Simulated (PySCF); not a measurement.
Molfile (atoms numbered from 1):
```
C7H6S
     RDKit          3D

 14 14  0  0  0  0  0  0  0  0999 V2000
   -3.4841   -0.1029    0.0990 C   0  0  0  0  0  0  0  0  0  0  0  0
   -2.0342   -0.0442    0.0793 C   0  0  0  0  0  0  0  0  0  0  0  0
   -0.8192    0.0032    0.0607 C   0  0  0  0  0  0  0  0  0  0  0  0
    0.5925    0.0645    0.0489 C   0  0  0  0  0  0  0  0  0  0  0  0
    1.4779   -0.5076   -0.8446 C   0  0  0  0  0  0  0  0  0  0  0  0
    2.8336   -0.2290   -0.5371 C   0  0  0  0  0  0  0  0  0  0  0  0
    2.9692    0.5499    0.5842 C   0  0  0  0  0  0  0  0  0  0  0  0
    1.4519    0.9496    1.2732 S   0  0  0  0  0  0  0  0  0  0  0  0
   -3.8412   -1.1434    0.1582 H   0  0  0  0  0  0  0  0  0  0  0  0
   -3.9154    0.3500   -0.8080 H   0  0  0  0  0  0  0  0  0  0  0  0
   -3.8864    0.4396    0.9688 H   0  0  0  0  0  0  0  0  0  0  0  0
    1.1432   -1.1075   -1.6909 H   0  0  0  0  0  0  0  0  0  0  0  0
    3.6802   -0.5901   -1.1221 H   0  0  0  0  0  0  0  0  0  0  0  0
    3.8893    0.9113    1.0418 H   0  0  0  0  0  0  0  0  0  0  0  0
  1  2  1  0
  2  3  3  0
  3  4  1  0
  4  5  2  0
  5  6  1  0
  6  7  2  0
  7  8  1  0
  8  4  1  0
  1  9  1  0
  1 10  1  0
  1 11  1  0
  5 12  1  0
  6 13  1  0
  7 14  1  0
M  END
```

Geometry: PBE0-D3(BJ)/def2-SVP; GIAO absolute shieldings from PySCF 2.14.0 with density-fitted response routines, gas phase, non-relativistic, averaged over equivalent atoms.

At B3LYP/pcSseg-1 (173 basis functions, 27 s wall time on 1 thread of an x86-64 server CPU, shared host):
| atoms | σ (ppm) |
| --- | --- |
| C5 | 42.0 |
| C7 | 44.7 |
| C4 | 44.8 |
| C6 | 48.0 |
| C2 | 80.9 |
| C3 | 101.5 |
| C1 | 173.6 |
| S8 | 214.9 |
| H12 | 24.34 |
| H13 | 24.53 |
| H14 | 24.56 |
| H9/H10/H11 | 29.18 |

Q: Predict the values at PBE0/pcSseg-1 on the same geometry.

A: 
```json
{"atoms": "C5", "σ at PBE0/pcSseg-1": "47.3", "change": "+5.3"}
{"atoms": "C7", "σ at PBE0/pcSseg-1": "50.7", "change": "+6.0"}
{"atoms": "C4", "σ at PBE0/pcSseg-1": "51.7", "change": "+6.9"}
{"atoms": "C6", "σ at PBE0/pcSseg-1": "53.5", "change": "+5.5"}
{"atoms": "C2", "σ at PBE0/pcSseg-1": "84.6", "change": "+3.7"}
{"atoms": "C3", "σ at PBE0/pcSseg-1": "106.0", "change": "+4.5"}
{"atoms": "C1", "σ at PBE0/pcSseg-1": "178.5", "change": "+4.9"}
{"atoms": "S8", "σ at PBE0/pcSseg-1": "239.5", "change": "+24.6"}
{"atoms": "H12", "σ at PBE0/pcSseg-1": "24.10", "change": "-0.24"}
{"atoms": "H13", "σ at PBE0/pcSseg-1": "24.29", "change": "-0.24"}
{"atoms": "H14", "σ at PBE0/pcSseg-1": "24.32", "change": "-0.24"}
{"atoms": "H9/H10/H11", "σ at PBE0/pcSseg-1": "29.08", "change": "-0.10"}
```

The largest change is at S8 (aromatic ring sulfur). Cost: 173 basis functions, 29 s wall time on 1 thread of an x86-64 server CPU, shared host. The order of the carbon signals is the same at both levels.
